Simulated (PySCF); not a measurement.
Ligand exchange on a metal centre used in film growth or etching (Ti F-CH3). Gas-phase values, no solvent. One relaxed conformer stands for each flexible species; it need not be the lowest.

Computed with B3LYP-D3(BJ)/def2-TZVP // BP86-D3(BJ)/def2-SVP run with PySCF. B3LYP has the VWN-RPA correlation part, as in Gaussian. 

```tsv
species	charge on the central atom (meta-Löwdin) (e)	HOMO (eV)	coordination number	charge on the central atom (Mulliken) (e)
0 of 4 F replaced by CH3 ([Ti(F)4])	1.70	-12.23	4	…
1 of 4 F replaced by CH3	…	-8.64	4	1.49
2 of 4 F replaced by CH3 ([Ti(F)2(CH3)2])	1.47	-8.11	4	…
3 of 4 F replaced by CH3 ([Ti(F)(CH3)3])	1.39	-7.66	…	1.29
4 of 4 F replaced by CH3 ([Ti(CH3)4])	1.30	-7.28	4	…
```

Question: Fill in the missing entries.

Answer: 
- 0 of 4 F replaced by CH3 ([Ti(F)4]), charge on the central atom (Mulliken) (e): 1.67
- 1 of 4 F replaced by CH3, charge on the central atom (meta-Löwdin) (e): 1.57
- 2 of 4 F replaced by CH3 ([Ti(F)2(CH3)2]), charge on the central atom (Mulliken) (e): 1.37
- 3 of 4 F replaced by CH3 ([Ti(F)(CH3)3]), coordination number: 4
- 4 of 4 F replaced by CH3 ([Ti(CH3)4]), charge on the central atom (Mulliken) (e): 1.25
